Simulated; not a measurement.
Program: an electronic-structure code.

input.yaml

```yaml
crystal:
  lattice:
    - [7.67918, 0.0, 0.0]
    - [3.83959, 6.650365, 0.0]
    - [0.0, 0.0, 17.868765]
  atoms:
    - { symbol: H, position: [0.1666667, 0.1666667, 0.0559636] }
    - { symbol: H, position: [0.6666667, 0.1666667, 0.0559636] }
    - { symbol: H, position: [0.1666667, 0.6666667, 0.0559636] }
    - { symbol: H, position: [0.6666667, 0.6666667, 0.0559636] }
    - { symbol: Si, position: [0.1666667, 0.1666667, 0.1399089] }
    - { symbol: Si, position: [0.6666667, 0.1666667, 0.1399089] }
    - { symbol: Si, position: [0.1666667, 0.6666667, 0.1399089] }
    - { symbol: Si, position: [0.6666667, 0.6666667, 0.1399089] }
    - { symbol: Si, position: [-0.16678336, 0.33363174, 0.18159965] }
    - { symbol: Si, position: [0.33345496, 0.33284761, 0.18118341] }
    - { symbol: Si, position: [-0.16688049, 0.83327129, 0.18178416] }
    - { symbol: Si, position: [0.33353012, 0.83354375, 0.17979047] }
    - { symbol: Si, position: [-0.16043101, 0.33010982, 0.31271035] }
    - { symbol: Si, position: [0.33178663, 0.32903466, 0.31186597] }
    - { symbol: Si, position: [-0.16634382, 0.83232835, 0.3126354] }
    - { symbol: Si, position: [0.33155272, 0.83732766, 0.3097586] }
    - { symbol: Si, position: [0.00131344, -0.00263352, 0.35105978], spin: 0.22 }
    - { symbol: Si, position: [0.50126442, -0.00287623, 0.3550736] }
    - { symbol: Si, position: [0.00114736, 0.50060011, 0.35576715] }
    - { symbol: Si, position: [0.49972114, 0.49986101, 0.34500449] }
    - { symbol: H, position: [0.49438887, -0.00444517, 0.4390003] }
    - { symbol: H, position: [0.00442651, 0.4976392, 0.43983637] }
    - { symbol: H, position: [0.47170459, 0.53070462, 0.43062563] }
    - { symbol: Al, position: [0.56205994, 0.42868268, 0.52128804] }
    - { symbol: Cl, position: [0.76940038, 0.1229392, 0.50124034] }
    - { symbol: Cl, position: [0.68164184, 0.61258366, 0.54685424] }
    - { symbol: Cl, position: [0.28122305, 0.49449678, 0.56144987] }
magnetization:
  spin_polarized: true
basis:
  ecutwfc: 420.0
kpoints:
  mp_grid: { grid: [2, 2, 1] }
hamiltonian:
  xc: lda
  pseudopotentials: { kind: paw, paw: { folder: soft_1 } }
scf:
  occupations: { method: gaussian, width: 0.05 }
  lower_state_search: "off"
  max_iter: 73
neb:
  images: 3
  f_tol: 0.2
  max_iterations: 8
  order_check: false
  constraints: [{ sites: [0, 1, 2, 3, 4, 5, 6, 7] }]
  final_atoms:
    - { symbol: H, position: [0.16666666, 0.16666666, 0.05596358] }
    - { symbol: H, position: [0.66666664, 0.16666666, 0.05596358] }
    - { symbol: H, position: [0.16666666, 0.66666663, 0.05596358] }
    - { symbol: H, position: [0.66666664, 0.66666663, 0.05596358] }
    - { symbol: Si, position: [0.16666666, 0.16666666, 0.13990894] }
    - { symbol: Si, position: [0.66666664, 0.16666666, 0.13990894] }
    - { symbol: Si, position: [0.16666666, 0.66666663, 0.13990894] }
    - { symbol: Si, position: [0.66666664, 0.66666663, 0.13990894] }
    - { symbol: Si, position: [-0.16811505, 0.33403407, 0.18513444] }
    - { symbol: Si, position: [0.33460777, 0.33241823, 0.18074738] }
    - { symbol: Si, position: [-0.16661455, 0.83404711, 0.18096675] }
    - { symbol: Si, position: [0.33362585, 0.83374368, 0.17551496] }
    - { symbol: Si, position: [-0.17205877, 0.34020275, 0.32004066] }
    - { symbol: Si, position: [0.33444636, 0.33069623, 0.31094988] }
    - { symbol: Si, position: [-0.16450207, 0.82937682, 0.31158227] }
    - { symbol: Si, position: [0.33516757, 0.84045256, 0.30316089] }
    - { symbol: Si, position: [0.00952454, -0.00375696, 0.34226542] }
    - { symbol: Si, position: [0.50179461, -0.00313131, 0.35245187] }
    - { symbol: Si, position: [0.00767461, 0.50097271, 0.35551138] }
    - { symbol: Si, position: [0.48336552, 0.51803297, 0.34702011] }
    - { symbol: H, position: [0.49064322, -0.02633552, 0.43501797] }
    - { symbol: H, position: [0.02430509, 0.50681412, 0.43882492] }
    - { symbol: H, position: [0.47148773, 0.54342744, 0.43204973] }
    - { symbol: Al, position: [0.74286099, 0.30531912, 0.46336478] }
    - { symbol: Cl, position: [1.0521355, -0.00741056, 0.46338824] }
    - { symbol: Cl, position: [0.77623642, 0.50765301, 0.53267988] }
    - { symbol: Cl, position: [0.56404249, 0.20282037, 0.51495608] }
  spring: -5.0
```

Launched with:

```bash
$ dft run input.yaml --threads 2 --pin off --max-ram 5120MiB --backend cpu --events-out ev --progress --plain --runs-dir out
```

Problem. What happens when this is run?

Solution. The program refused the input.

```
Error: invalid value for `neb.spring`: must be finite and > 0; got -5 eV/Å²
```

Time and hardware: a run of the LDA path search behind this (27 atoms in its input) lasted 0.03 s of wall time on 2 threads of Arm Neoverse V1. The host was shared with other jobs. The program was a development build.
